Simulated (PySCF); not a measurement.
Gd(CH3)3: from a saddle point downhill

PySCF 2.14.0, RKS BP86, Gd lcecp-1-SVP with ECP53, C def2-SVP, H def2-SVP; non-relativistic Hamiltonian with scalar-relativistic core potentials where named; density fitting; no spin-orbit coupling. Relaxed within the symmetry of its start, the geometry (C3h) is

```xyz
13

Gd    0.0000    0.0000    0.0000
C     2.4215   -0.0209    0.0000
H     2.8489    0.5166   -0.8846
H     2.8489    0.5166    0.8846
H     2.8959   -1.0324    0.0000
C    -1.1927    2.1075    0.0000
H    -1.8719    2.2089   -0.8846
H    -1.8719    2.2089    0.8846
H    -0.5539    3.0241    0.0000
C    -1.2288   -2.0867    0.0000
H    -0.9770   -2.7255   -0.8846
H    -0.9770   -2.7255    0.8846
H    -2.3420   -1.9917    0.0000
```

and its lowest harmonic modes are -95, -16, -16, 6, 98, 98 cm⁻¹ (negative: unstable). It was moved along the lowest mode and relaxed again, within the group C3 that the move left.

Problem. Where does it end, and how much lower?

Solution. In C3, 0.219 eV lower, after 20 steps:
```xyz
13

Gd    0.0000    0.0000    0.9299
C     2.1796   -0.0040   -0.0509
H     2.2002    0.6599   -0.9476
H     2.9912    0.3589    0.6262
H     2.4786   -1.0211   -0.3980
C    -1.0863    1.8896   -0.0509
H    -1.6716    1.5755   -0.9476
H    -1.8065    2.4110    0.6262
H    -0.3550    2.6571   -0.3980
C    -1.0933   -1.8856   -0.0509
H    -0.5286   -2.2354   -0.9476
H    -1.1848   -2.7699    0.6262
H    -2.1236   -1.6360   -0.3980
```

Problem. How do the contacts change?

Solution. 
```csv
contact,saddle (Å),end (Å)
Gd1–C2 (CH3),2.422,2.390
Gd1–C6 (CH3),2.422,2.390
Gd1–C10 (CH3),2.422,2.390
```


Problem. Is the end a minimum?

Solution. Probably not: 3 of the modes stay unstable (below −25 cm⁻¹), though so soft as to be near the noise; lowest modes -53, -53, -45, 92, 110, 110 cm⁻¹.

An lcecp potential fixes the number of 4f electrons, so in runs with it no electron can move into or out of that shell.

State: singlet in the valence, with the 4f electrons in the core potential.

Time and hardware: 4 timed runs behind this (inputs of 13 atoms) needed 83 s to 3.2 min of wall time each, on 2 threads of Arm Neoverse V1. The hosts were shared with other jobs.
